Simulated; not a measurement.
Values are calculated unless marked as measured or tabulated.
All-electron atom: Ba IV in [Kr] 4d9.75 5s2 5p5 5d0.25 (fractional occupations, a model configuration). Code: a radial shooting solver on a logarithmic mesh with Libxc functionals. Model: scalar-relativistic Kohn-Sham, LDA (Slater exchange, Perdew-Wang correlation), spin-polarised, spherical densities, point nucleus; open shells are filled with parallel spins first (spin-orbit coupling, left out, can overturn this in heavy ions).

Normalised radial functions P(r) = r R(r), r in bohr:

| r | 5s down | 5p up | 5d up |
|---|---|---|---|
| 0.002449 | 0.0667 | 0.0030 | 0.0000 |
| 0.002851 | 0.0747 | 0.0039 | 0.0000 |
| 0.003292 | 0.0829 | 0.0050 | 0.0000 |
| 0.003802 | 0.0915 | 0.0064 | 0.0001 |
| 0.004391 | 0.1004 | 0.0082 | 0.0001 |
| 0.005071 | 0.1096 | 0.0105 | 0.0001 |
| 0.005857 | 0.1186 | 0.0134 | 0.0002 |
| 0.006764 | 0.1272 | 0.0171 | 0.0003 |
| 0.007812 | 0.1350 | 0.0217 | 0.0004 |
| 0.009021 | 0.1412 | 0.0275 | 0.0006 |
| 0.01042 | 0.1452 | 0.0346 | 0.0009 |
| 0.01203 | 0.1462 | 0.0434 | 0.0014 |
| 0.0139 | 0.1431 | 0.0541 | 0.0020 |
| 0.01605 | 0.1348 | 0.0668 | 0.0030 |
| 0.01853 | 0.1204 | 0.0817 | 0.0044 |
| 0.0214 | 0.0987 | 0.0989 | 0.0063 |
| 0.02472 | 0.0691 | 0.1181 | 0.0091 |
| 0.02878 | 0.0290 | 0.1398 | 0.0133 |
| 0.03324 | -0.0165 | 0.1608 | 0.0187 |
| 0.03838 | -0.0676 | 0.1805 | 0.0262 |
| 0.04433 | -0.1207 | 0.1966 | 0.0361 |
| 0.05119 | -0.1708 | 0.2060 | 0.0490 |
| 0.05912 | -0.2112 | 0.2051 | 0.0654 |
| 0.06828 | -0.2339 | 0.1901 | 0.0856 |
| 0.07885 | -0.2310 | 0.1575 | 0.1094 |
| 0.09107 | -0.1958 | 0.1052 | 0.1362 |
| 0.1052 | -0.1257 | 0.0337 | 0.1642 |
| 0.1215 | -0.0242 | -0.0526 | 0.1907 |
| 0.1403 | 0.0969 | -0.1447 | 0.2116 |
| 0.162 | 0.2173 | -0.2286 | 0.2217 |
| 0.1871 | 0.3101 | -0.2867 | 0.2152 |
| 0.2161 | 0.3473 | -0.3013 | 0.1871 |
| 0.2495 | 0.3072 | -0.2588 | 0.1338 |
| 0.2905 | 0.1746 | -0.1481 | 0.0506 |
| 0.3355 | -0.0189 | 0.0077 | -0.0479 |
| 0.3875 | -0.2367 | 0.1855 | -0.1542 |
| 0.4475 | -0.4211 | 0.3455 | -0.2519 |
| 0.5168 | -0.5130 | 0.4439 | -0.3219 |
| 0.5968 | -0.4712 | 0.4455 | -0.3464 |
| 0.6893 | -0.2885 | 0.3356 | -0.3137 |
| 0.796 | 0.0026 | 0.1262 | -0.2212 |
| 0.9193 | 0.3390 | -0.1459 | -0.0769 |
| 1.062 | 0.6460 | -0.4284 | 0.1025 |
| 1.226 | 0.8597 | -0.6679 | 0.2941 |
| 1.416 | 0.9449 | -0.8226 | 0.4728 |
| 1.635 | 0.9016 | -0.8714 | 0.6148 |
| 1.889 | 0.7608 | -0.8180 | 0.7015 |
| 2.181 | 0.5706 | -0.6876 | 0.7228 |
| 2.519 | 0.3793 | -0.5178 | 0.6793 |
| 2.932 | 0.2144 | -0.3388 | 0.5763 |
| 3.387 | 0.1079 | -0.1992 | 0.4467 |
| 3.911 | 0.0463 | -0.1019 | 0.3120 |
| 4.517 | 0.0166 | -0.0446 | 0.1941 |
| 5.217 | 0.0049 | -0.0164 | 0.1062 |
| 6.025 | 0.0011 | -0.0049 | 0.0503 |
| 6.958 | 0.0002 | -0.0012 | 0.0202 |
| 8.035 | 0.0000 | -0.0002 | 0.0067 |

5s down: eigenvalue -58.745 eV, 4 radial nodes at r = 0.0316, 0.125, 0.331, 0.795 bohr, <r> = 1.59 bohr, 90 % of the charge inside 2.27 bohr. 5p up: eigenvalue -43.663 eV, 3 radial nodes at r = 0.112, 0.333, 0.853 bohr, <r> = 1.81 bohr, 90 % of the charge inside 2.61 bohr. 5d up: eigenvalue -23.362 eV, 2 radial nodes at r = 0.314, 0.980 bohr, <r> = 2.44 bohr, 90 % of the charge inside 3.59 bohr.

The calculation behind this took 0.36 s on one thread (processor not recorded).
